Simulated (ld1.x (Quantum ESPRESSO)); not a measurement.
PBE ultrasoft dataset for antimony (Sb), non-relativistic all-electron reference.

ld1.x (Quantum ESPRESSO) 7.5 input, shortened:

```
&input
   title='Sb', zed=51., rel=0, dft='PBE', iswitch=3,
   config='[Kr] 4d10 4f-2 5s2 5p2.5'
 /
 &inputp
   pseudotype=3, tm=.true., lloc=-1, rcloc=1.50,
   nlcc=.true., new_core_ps=.true.
 /
7
4S  1  0   2.00   0.00  1.05  1.20  0.0
5S  2  0   2.00   0.00  1.05  1.20  0.0
4P  2  1   6.00   0.00  1.35  1.55  0.0
5P  3  1   2.50   0.00  1.35  1.55  0.0
4D  3  2  10.00   0.00  1.35  1.45  0.0
4D  3  2   0.00  -2.45  1.35  1.45  0.0
4F  4  3  -2.00   0.10  1.15  1.50  0.0
 &test
   configts(1)='4s2 4p6 4d10 5s2 5p2.5'
 /
```

All-electron outer shells of the reference configuration (PBE, non-relativistic, ld1.x):

```tsv
shell	level (eV)	outermost node (bohr)	outermost maximum (bohr)
3d	-527.39	–	0.24
4s	-141.86	0.41	0.75
4p	-103.46	0.40	0.77
4d	-39.28	0.38	0.84
5s	-15.60	0.98	1.98
5p	-8.33	1.06	2.32
```

**Question.** Does this generation succeed?

**Answer.** No. ld1.x (Quantum ESPRESSO) 7.5 stopped with "compute_chi: n is too large": near the origin the numerical χ = (ε − T − V_loc)φ did not join its small-r series within 0.05 bohr.

Cost: the calculation behind this lasted 0.2 s of wall time on one thread (processor not recorded).
